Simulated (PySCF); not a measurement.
C2H13NSi3, singlet, geometry from GFN2-xTB; CASSCF(4,3)/STO-3G (PySCF).

This input is right and runs as meant.

The PySCF input:
```python
from pyscf import gto, scf, mcscf
import numpy

mol = gto.M(
    atom='''
Si    1.743457    0.087582   -0.505476
C     2.773941   -1.203903   -1.455826
C     2.210946   -0.034320    1.337906
Si   -0.540903   -0.249051   -0.754899
Si   -1.890806    0.533154    0.966341
N    -3.593145    0.595731    0.659186
H     2.195771    1.413951   -0.974390
H     3.841897   -1.055391   -1.319197
H     2.569428   -1.154839   -2.521269
H     2.539043   -2.212337   -1.125997
H     3.274069    0.120535    1.497728
H     1.679599    0.709909    1.924434
H     1.959435   -1.009657    1.745903
H    -0.810661   -1.684897   -0.984182
H    -0.979029    0.333344   -2.040942
H    -1.570145    1.920629    1.322694
H    -1.809640   -0.302941    2.169107
H    -4.086018   -0.275561    0.544296
H    -3.925519    1.252869   -0.028495
''',
    basis='sto-3g',
    charge=0,
    spin=0,
    verbose=3,
)

mf = scf.RHF(mol)
mf.kernel()
mc = mcscf.CASSCF(mf, 3, 4)
mc.fix_spin_(ss=0.0)
mc.kernel()
occ = numpy.linalg.eigvalsh(mc.fcisolver.make_rdm1(mc.ci, mc.ncas, mc.nelecas))[::-1]
ss = mc.fcisolver.spin_square(mc.ci, mc.ncas, mc.nelecas)[0]
print('natural occupations', occ.round(4), ' <S^2>', round(ss, 4))
```

It converges to -993.01878 Eh.

Edit:
```diff
 mf.kernel()
-mc = mcscf.CASSCF(mf, 3, 4)
+mc = mcscf.CASSCF(mf, 56, 4)
 mc.fix_spin_(ss=0.0)
```

Task: What does the program do after this edit?

Result: The active space reaches past the basis. The run stops with an error: `AssertionError`.

Edit:
```diff
 mf.kernel()
-mc = mcscf.CASSCF(mf, 3, 4)
+mc = mcscf.CASSCF(mf, 3, 5)
 mc.fix_spin_(ss=0.0)
```

Task: Predict the outcome of the edited job.

Result: The active electrons leave an odd number for the core. The run stops with an error: `AssertionError`.

Edit:
```diff
 mc.fix_spin_(ss=0.0)
+mc.max_cycle_macro = 1
 mc.kernel()
```

Task: Predict the outcome of the edited job.

Result: max_cycle_macro is too small. The run doesn't converge: `natural occupations [1.999  1.9861 0.0148]  <S^2> 0.0`.
